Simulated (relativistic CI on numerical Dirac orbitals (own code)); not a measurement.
**Electric-dipole transitions in No XCVI**

Computed by Dirac-Coulomb-Breit CI, separate exchange-only KLI orbitals for each configuration, model QED, unscaled Slater integrals (own radial code, finite nucleus).

Configurations in the expansion (outside the closed core 1s2): 2s²2p³, 2s2p⁴, 2p⁵, 2s²2p²3s, 2s²2p²3p, 2s²2p²3d, 2p⁴3s, 2p⁴3p, 2p⁴3d, 2s2p³3s, 2s2p³3p, 2s2p³3d, 2s²2p²4s, 2s²2p²4p, 2s²2p²4d, 2s²2p²4f. Levels of other configurations are missing.

```tsv
λ vac (nm)	Lower	Upper	A (s⁻¹)	log gf	S velocity/length
0.04870	2s²2p³ ⁴S°3/2 [2]	2s²2p²3d ²F5/2 [175]	3.04e+15	-0.19	1.00
0.04870	2s²2p³ ⁴S°3/2 [2]	2s²2p²3d ²D3/2 [174]	4.93e+15	-0.15	0.99
0.04872	2s²2p³ ²P°1/2 [4]	2s²2p²3d ²D3/2 [177]	6.25e+15	-0.05	0.99
0.04874	2s²2p³ ²D°5/2 [3]	2s²2p²3d ²F5/2 [175]	3.42e+15	-0.14	0.99
0.04874	2s²2p³ ²D°5/2 [3]	2s²2p²3d ²F7/2 [173]	6.83e+15	0.29	1.00
0.04894	2s²2p³ ²P°3/2 [1]	2s²2p²3d ²D3/2 [56]	6.82e+15	-0.01	0.99
0.04895	2s²2p³ ²P°3/2 [1]	2s²2p²3d ²D5/2 [55]	8.74e+15	0.28	0.99
0.04897	2s2p⁴ ⁴P5/2 [5]	2s2p³3d ⁴F°7/2 [200]	5.49e+15	0.20	0.99
0.05220	2s²2p³ ²D°5/2 [3]	2s2p³3p ²F7/2 [103]	2.26e+15	-0.13	0.99
0.06497	2s²2p³ ²P°3/2 [8]	2s²2p²3d ²P3/2 [199]	5.26e+15	0.12	0.99
0.06498	2s²2p³ ⁴S°3/2 [2]	2s²2p²3d ²D5/2 [66]	6.05e+15	0.36	1.00
0.06502	2s²2p³ ²D°5/2 [3]	2s²2p²3d ²F7/2 [67]	9.01e+15	0.66	1.00
0.06505	2s²2p³ ⁴S°3/2 [2]	2s²2p²3d ²F5/2 [65]	2.03e+15	-0.11	1.00
0.06506	2s²2p³ ⁴S°3/2 [2]	2s²2p²3d ²P3/2 [64]	3.54e+15	-0.05	0.99
0.06511	2s²2p³ ²D°5/2 [3]	2s²2p²3d ²F5/2 [65]	2.54e+15	-0.01	0.99
0.06522	2s2p⁴ ⁴P5/2 [5]	2s2p³3d ⁴D°7/2 [82]	7.60e+15	0.59	1.00
0.06523	2s²2p³ ²P°3/2 [1]	2s²2p²3d ²D5/2 [18]	5.64e+15	0.33	1.00
0.06524	2s2p⁴ ⁴P5/2 [5]	2s2p³3d ²D°5/2 [81]	4.27e+15	0.21	0.99
0.06529	2s²2p³ ²P°1/2 [4]	2s²2p²3d ²D3/2 [68]	5.55e+15	0.15	0.99
0.06531	2s2p⁴ ²S1/2 [6]	2s2p³3d ²P°3/2 [87]	3.79e+15	-0.01	0.99
0.06534	2s2p⁴ ²P3/2 [7]	2s2p³3d ²D°5/2 [86]	8.00e+15	0.49	1.00
0.16561	2s²2p³ ²D°5/2 [3]	2s2p⁴ ²D3/2 [12]	4.95e+14	-0.09	0.99
0.16637	2s²2p³ ²P°3/2 [1]	2s2p⁴ ²P3/2 [7]	6.06e+14	0.00	1.02
0.16776	2s2p⁴ ²P3/2 [7]	2p⁵ ²P°3/2 [13]	5.94e+14	0.00	1.00
0.18390	2s²2p²3p ²P°3/2 [16]	2s²2p²4d ²D5/2 [45]	5.77e+14	0.24	0.99
0.18645	2s²2p²3d ²G7/2 [53]	2s²2p²4f ²H°9/2 [157]	1.16e+15	0.78	1.00
0.18676	2s²2p²3d ²D3/2 [17]	2s²2p²4f ²F°5/2 [48]	7.10e+14	0.35	0.99
0.19642	2s²2p²3d ²G9/2 [62]	2s²2p²4f ²H°11/2 [168]	1.17e+15	0.91	1.00
0.19659	2s²2p²3d ⁴D7/2 [60]	2s²2p²4f ⁴G°9/2 [164]	9.23e+14	0.73	1.00
0.19743	2s²2p²3d ²D5/2 [18]	2s²2p²4f ²F°7/2 [50]	1.15e+15	0.73	0.99
```

Terms are leading LS components. Brackets give the number of a level in order of energy, since labels repeat. The list gives strong lines, with weight on those to low levels, among the lowest 200 of 359 levels, so that lines to higher ones, which can be the strongest, are missing. Levels whose partners in the same complex of configurations lie outside the list can be far off, and so can their lines. Rates are taken at the computed energies, electric ones in the length gauge. A velocity-to-length ratio far from 1 marks an uncertain rate.

At this charge energies of transitions that change n are usually good to better than 1 %, and those within a shell (Δn = 0) to a few per cent.

LS names give the leading component of a level, which can be under half, so a name can repeat, a term be missing and a line seem to break the LS rules.

The calculation behind this needed 1.2 s of wall time on one thread (processor not recorded).
